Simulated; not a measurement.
Reactions of `[OH][Ge]([F])([Cl])[Cl]`.

Program: an electronic-structure code. Geometries: PBE0-D4/def2-TZVP. ΔE: electronic, gas phase. CBS: MP2 limit from def2 TZ/QZ plus the TZ coupled-cluster correction, frozen cores. This one scheme is used for every species, atoms too. Open shells (•) are unrestricted, without spin–orbit coupling. Spin–orbit coupling would lower the free atoms: a little for Cl, F, O; clearly for Ge. Elements past krypton have def2 core potentials. Bonds to Ge, I are less sure, by a few kJ/mol each and by 10 to 20 or more in all where they break to atoms, as the def2 sets lack core-valence functions. Scalar relativity is left out up to krypton. One conformer a species, not always the lowest.

Problem. Order these by ΔE at CCSD(T)/CBS, lowest first. (An estimate is asked.)
A. `[OH][Ge]([F])([Cl])[Cl]` + tert-butylamine → `CC(C)(C)[NH][Ge]([F])([Cl])[Cl]` + H₂O
B. `[OH][Ge]([F])([Cl])[Cl]` → F• + `[OH][Ge]([Cl])[Cl]`•
C. `[OH][Ge]([F])([Cl])[Cl]` + H₂O → `[OH][Ge]([OH])([Cl])[Cl]` + H–F
D. `[OH][Ge]([F])([Cl])[Cl]` + HI → `[F][Ge]([Cl])([Cl])[I]` + H₂O
E. `[OH][Ge]([F])([Cl])[Cl]` + HCl → `[F][Ge]([Cl])([Cl])[Cl]` + H₂O
F. `[OH][Ge]([F])([Cl])[Cl]` + HCl → `[OH][Ge]([Cl])([Cl])[Cl]` + H–F
G. `[OH][Ge]([F])([Cl])[Cl]` → 2 Cl• + F• + Ge• + H• + O•
H. `[OH][Ge]([F])([Cl])[Cl]` + H₂O → `[OH][Ge]([OH])([F])[Cl]` + HCl

Solution. D (-0.42 eV), E (-0.28 eV), F (-0.10 eV), A (+0.01 eV), C (+0.19 eV), H (+0.28 eV), B (+5.63 eV), G (+21.13 eV).

Largest T1 diagnostic: 0.014, for `[OH][Ge]([Cl])[Cl]`•.

Wall-clock times of runs on species here (2 to 19 atoms): PBE0-D4/def2-TZVP relaxation (13 runs), 0.65 to 43 s each on 2 to 6 threads, plus one NVIDIA H100 GPU for 3 of the runs; PBE0-D4/def2-TZVP vibrational analysis (11 runs), 0.8 s to 5.1 min each on 2 to 4 threads, plus one NVIDIA H100 GPU for one of the runs. They ran on various AMD EPYC and Arm Neoverse processors (where recorded). Some hosts and some GPUs were shared, and the program was a development build.
